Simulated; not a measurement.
The numbers below are computed, except where a source is named.
Valence configurations of Fm+ (all share [Rn]). Level of theory: Dirac Kohn-Sham, PBE, spin-unpolarised, spherical densities, point nucleus; open shells fill j = l - 1/2 first (a radial shooting solver on a logarithmic mesh with Libxc functionals). Energies are relative to 5f12 7s1; eigenvalues in eV.

valence,E (eV),e(5f5/2),e(5f7/2),e(6d3/2),e(7p1/2),e(7s1/2)
5f12 7s1,0.000,-12.622,-10.668,-,-,-9.580
5f12 7p1,3.611,-13.817,-11.859,-,-6.645,-
5f10 6d2 7s1,13.982,-21.357,-19.200,-9.149,-,-11.035
5f11 7s1 7p1,7.261,-19.609,-17.545,-,-7.564,-11.703
5f11.5 7s1 7p0.5,2.964,-16.057,-14.048,-,-6.814,-10.666
5f11.5 6d1 7p0.5,5.593,-14.719,-12.715,-7.336,-6.394,-
5f12 6d1,3.043,-11.542,-9.592,-5.975,-,-
5f11 6d1 7s1,5.489,-16.954,-14.898,-7.936,-,-10.391
5f11 6d1 7p1,9.395,-18.079,-16.021,-8.779,-7.103,-
5f10 7s1 7p2,20.145,-26.968,-24.793,-,-8.931,-13.639

NIST lists [Rn] 5f12 7s1 as the ground configuration; this level of theory agrees among the configurations tried. The energies are those of spherical spin-averaged densities, not of single terms.

Cost: 10 timed runs behind this needed 0.28 to 0.35 s of wall time each (median 0.32 s), on one thread (processor not recorded).
